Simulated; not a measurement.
The numbers below are computed, except where a source is named.
All-electron atom: neutral lawrencium in [Rn] 5f14 7s2 7p0.75 6d0.25 (fractional occupations, a model configuration).

Level of theory: scalar-relativistic Kohn-Sham, BLYP, spin-polarised, spherical densities, point nucleus; open shells are filled with parallel spins first (spin-orbit coupling, left out, can overturn this in heavy ions) (a radial shooting solver on a logarithmic mesh with Libxc functionals).

Energy parts (eV):
| part | energy |
|---|---|
| total | -1021806.95 |
| kinetic | 1280437.79 |
| electron-nucleus | -2659524.06 |
| Hartree | 373174.19 |
| exchange-correlation | -15894.88 |

Orbitals (lengths in bohr, moments of r in powers of bohr; <r^-3> diverges for s and p1/2; r(max) is where P^2 peaks):
orbital,occ.,eigenvalue (eV),r(max),<r>,<r^-3>
1s up,1,-154364.6,0.006451,0.01138,-
1s down,1,-154364.6,0.006451,0.01138,-
2s up,1,-30204.33,0.04001,0.04775,-
2s down,1,-30204.32,0.04001,0.04775,-
2p up,3,-23831.07,0.03566,0.04633,78280
2p down,3,-23831.06,0.03566,0.04633,78280
3s up,1,-7889.425,0.1145,0.1238,-
3s down,1,-7889.424,0.1145,0.1238,-
3p up,3,-6167.036,0.1206,0.1312,19880
3p down,3,-6167.035,0.1206,0.1312,19880
3d up,5,-4948.824,0.09921,0.1201,1956
3d down,5,-4948.822,0.09921,0.1201,1956
4s up,1,-2137.461,0.2538,0.2653,-
4s down,1,-2137.458,0.2538,0.2653,-
4p up,3,-1578.906,0.2777,0.2917,5542
4p down,3,-1578.903,0.2777,0.2917,5542
4d up,5,-1114.639,0.2801,0.3013,507.6
4d down,5,-1114.635,0.2801,0.3013,507.6
4f up,7,-654.2496,0.2385,0.2897,117.9
4f down,7,-654.2464,0.2385,0.2897,117.9
5s up,1,-501.4533,0.5132,0.5341,-
5s down,1,-501.4462,0.5132,0.5341,-
5p up,3,-320.8870,0.5788,0.6103,1469
5p down,3,-320.8816,0.5788,0.6103,1469
5d up,5,-159.5559,0.6429,0.7019,113.9
5d down,5,-159.5498,0.6429,0.7019,113.9
6s up,1,-72.7243,1.068,1.170,-
6s down,1,-72.6800,1.068,1.170,-
6p up,3,-31.4603,1.316,1.508,216.9
6p down,3,-31.3788,1.316,1.507,217.3
5f up,7,-13.3071,0.7627,0.9928,14.71
5f down,7,-13.2790,0.7626,0.9917,14.72
7s up,1,-6.2412,2.831,3.352,-
7s down,1,-5.9724,2.815,3.338,-
6d up,0.25,-2.4921,2.066,2.985,4.813
6d down,0,-2.2761,2.055,2.958,4.940
7p up,0.75,-1.6766,4.355,5.379,11.67
7p down,0,-1.4037,4.396,5.532,11.10

The highest occupied level is 7p up at -1.677 eV. The configuration is held as typed, so some empty levels lie below it. Summed over all electrons, <r^2> = 100.8 bohr^2, which gives a Langevin (diamagnetic) susceptibility term of -79.8 x 10^-6 cm^3/mol. Spin moment in Bohr magnetons: 1. The density falls to 0.001 e/bohr^3 at r = 5.17 bohr.

The run behind this took 0.6 s on one thread of Arm Neoverse N1. The host was shared, so the time is rough.
